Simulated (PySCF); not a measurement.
Identify the unknown among the candidates.

All candidates are C3H9NSSi.

| technique | computed result |
| --- | --- |
| Triplet | lowest triplet excitation (Tamm–Dancoff): 3.11 eV [TDA PBE0/def2-SVPD] |
| UV, strongest line | among the 8 lowest singlet transitions: S5 at 6.32 eV (196 nm, f = 0.048) [TDDFT PBE0/def2-SVPD] |
| Polarisability | 94.3 au [PBE0/def2-SVPD] |
| Dipole | 2.19 D [PBE0/def2-SVPD] |
| UV, first state | lowest singlet excitation: 3.92 eV (317 nm, f = 0.000) [TDDFT PBE0/def2-SVPD] |
| Rotational structure | rotational constants A, B, C: 4.754, 1.184, 1.046 GHz [GFN2-xTB] |

Gas-phase values; electronic properties from PySCF, density fitting. Levels stand in brackets. Geometry: GFN2-xTB, one conformer, isolated molecule.

**Question.** Which candidate is it?
A. `C/N=C\[SiH2]SC`
B. `S[SiH2]NC1CC1`
C. `[H]/N=C\CCS[SiH3]`

**Answer.** A. It is `C/N=C\[SiH2]SC`. Numbering: `[CH3:1]/[N:2]=[CH:3]\[SiH2:4][S:5][CH3:6]`. Its formula, C3H9NSSi, gives 1 degree of unsaturation: 0 rings and 1 π bond in the structure found. The optimised geometry has point group C1 and is an asymmetric top.

The others, at the same levels:
- `S[SiH2]NC1CC1` fails: its computed lowest singlet excitation is 6.10 eV (203 nm, f = 0.021) (against 3.92 eV), lowest triplet excitation (Tamm–Dancoff) is 5.77 eV (against 3.11 eV) and strongest line among the 8 lowest singlet transitions is S7 at 7.05 eV (176 nm, f = 0.040) (against S5 at 6.32 eV).
- `[H]/N=C\CCS[SiH3]` fails: its computed lowest singlet excitation is 5.02 eV (247 nm, f = 0.005) (against 3.92 eV), lowest triplet excitation (Tamm–Dancoff) is 4.24 eV (against 3.11 eV) and strongest line among the 8 lowest singlet transitions is S3 at 5.71 eV (217 nm, f = 0.015) (against S5 at 6.32 eV).

Each candidate is one conformer, not necessarily the lowest. Dipoles, sizes and rotational constants follow the conformer. The torsions of the flexible species, by atom-mapped SMILES:
- `[CH3:1]/[N:2]=[CH:3]\[SiH2:4][S:5][CH3:6]`: N2–C3–Si4–S5 67°, C3–Si4–S5–C6 171°
- `[SH:1][SiH2:2][NH:3][CH:4]1[CH2:5][CH2:6]1`: S1–Si2–N3–C4 175°, Si2–N3–C4–C5 -70°, H–S1–Si2–N3 -56°
- `[H]/[N:1]=[CH:2]\[CH2:3][CH2:4][S:5][SiH3:6]`: N1–C2–C3–C4 124°, C2–C3–C4–S5 179°, C3–C4–S5–Si6 -80°

Timing: 3 timed runs behind this (TDDFT PBE0/def2-SVPD; inputs of 15 atoms) needed 38 to 53 s of wall time each, on one thread of Arm Neoverse N1 or Arm Neoverse V1 (where recorded). Some hosts were shared with other jobs.
